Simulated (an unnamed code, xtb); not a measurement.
## A geometry optimisation of C2H5AlGa with r2SCAN-D4/def2-SVP

The starting geometry of this gas-phase doublet was built from a drawn formula by distance geometry; its bonds are those of `[GaH2][C]1[CH2][AlH]1`.

```xyz
9

C     0.2327    0.0729    0.0177
C     1.5691    0.6920   -0.3709
Al    1.5239   -1.2501   -0.6478
Ga   -0.3920    0.1164    1.7772
H    -1.7837    0.6127    2.2225
H     0.5766    0.7457    2.9905
H     1.4852    1.4192   -1.2473
H     2.2484    1.0293    0.4714
H     2.1110   -2.4588   -1.5773
```

Predict what it relaxes into with r2SCAN-D4/def2-SVP.

A bond breaks, leaving `C=[C]([AlH])[GaH2]`. Distances that change by over a tenth: C1–C2 (1.52 → 1.36 Å). Contacts that open: C2–Al3 (1.96 → 2.83 Å).

The energy falls by 1.96 eV over 27 steps:

| step | E − E(last) (eV) |
| --- | --- |
| 1 | 1.962 |
| 4 | 0.948 |
| 7 | 0.858 |
| 10 | 0.831 |
| 13 | 0.827 |
| 15 | 0.821 |
| 18 | 0.612 |
| 21 | 0.174 |
| 24 | 0.006 |
| 27 | 0.000 |

Final geometry (Å):

```xyz
9

C     0.7671   -0.1016    0.2780
C     1.7986    0.7176   -0.0548
Al    0.4944   -1.6392   -0.9218
Ga   -0.2545    0.3790    1.8777
H    -1.4616   -0.4896    2.3714
H     0.1882    1.6754    2.6481
H     2.4441    0.5457   -0.9341
H     2.0669    1.6160    0.5301
H     1.5280   -1.7242   -2.1587
```

From the same start GFN2-xTB ends elsewhere, differing in Al3–Ga4 (2.73 against 3.53 Å here).

The end wasn't checked by frequencies. Open shells are spin-unrestricted. Run with the unnamed code, 2.6 min on 2 threads of Intel(R) Xeon(R) Platinum 8488C (Sapphire Rapids), on a shared host.
